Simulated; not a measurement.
Reactions of CH5FOSeSi, SMILES `C[Se][SiH](O)F`.

Computed with an electronic-structure code on PBE0-D4/def2-TZVP structures; ΔE is electronic, products minus reactants. CBS: MP2 limit from def2 TZ/QZ plus the TZ coupled-cluster correction, frozen cores. This one scheme is used for every species, atoms too. DFT in def2-TZVPP. No spin–orbit coupling; open shells (•) take unrestricted orbitals. Spin–orbit coupling would lower the free atoms: a little for C, F, O, Si; clearly for Se. def2 core potentials past Kr. Bonds to Ge, In, Se are less sure, by a few kJ/mol each and by 10 to 20 or more in all where they break to atoms, as the def2 sets lack core-valence functions. Scalar relativity is left out up to krypton. One conformer a species, not always the lowest.

| reaction | CCSD(T)/CBS(def2) (kJ/mol) |
| --- | --- |
| `C[Se][SiH](O)F` + HCl → `C[Se][SiH](F)Cl` + H₂O | ? |
| `C[Se][SiH](O)F` + `CB(O)O` → `COB(C)O` + `O[SiH](F)[SeH]` | 37 |
| `C[Se][SiH](O)F` + `[NH2][GeH3]` → `O[SiH](F)[NH][GeH3]` + `C[SeH]` | ? |
| `C[Se][SiH](O)F` → C• + F• + 5 H• + O• + Se• + Si• | 3724 |
| `C[Se][SiH](O)F` + CH₃OH → `CO[SiH](F)[Se]C` + H₂O | ? |
| `C[Se][SiH](O)F` → `[CH2]` (triplet) + `O[SiH](F)[SeH]` | 429 |
| `C[Se][SiH](O)F` + NH₃ → `N[SiH](O)F` + `C[SeH]` | -6 |
| `C[Se][SiH](O)F` + `C[NH][InH][OH]` → `C[N](C)[InH][OH]` + `O[SiH](F)[SeH]` | 17 |
| `C[Se][SiH](O)F` + H₂ → `C[Se][SiH2]O` + H–F | 136 |
| `C[Se][SiH](O)F` + `O[SiH](O)S` → `O[SiH](O)S[SiH](O)F` + `C[SeH]` | -15 |

Fill in the missing values. (Best estimate.)

The calculation gave: `C[Se][SiH](O)F` + HCl → `C[Se][SiH](F)Cl` + H₂O: +9.0 kJ/mol; `C[Se][SiH](O)F` + `[NH2][GeH3]` → `O[SiH](F)[NH][GeH3]` + `C[SeH]`: -19.9 kJ/mol; `C[Se][SiH](O)F` + CH₃OH → `CO[SiH](F)[Se]C` + H₂O: -0.7 kJ/mol.

Largest T1 diagnostic: 0.016, for `C[N](C)[InH][OH]`.

Wall-clock times of runs on species here (2 to 13 atoms): PBE0-D4/def2-TZVPP single point (22 runs), 0.05 to 7 s each on 2 to 4 threads, plus one NVIDIA H100 GPU for 3 of the runs; PBE0-D4/def2-TZVP vibrational analysis (17 runs), 0.15 s to 5.1 min each on 2 to 4 threads, plus one NVIDIA H100 GPU for 2 of the runs. They ran on various AMD EPYC, Arm Neoverse and Intel Xeon processors (where recorded). Some hosts and some GPUs were shared, so the times are rough. The program was a development build.
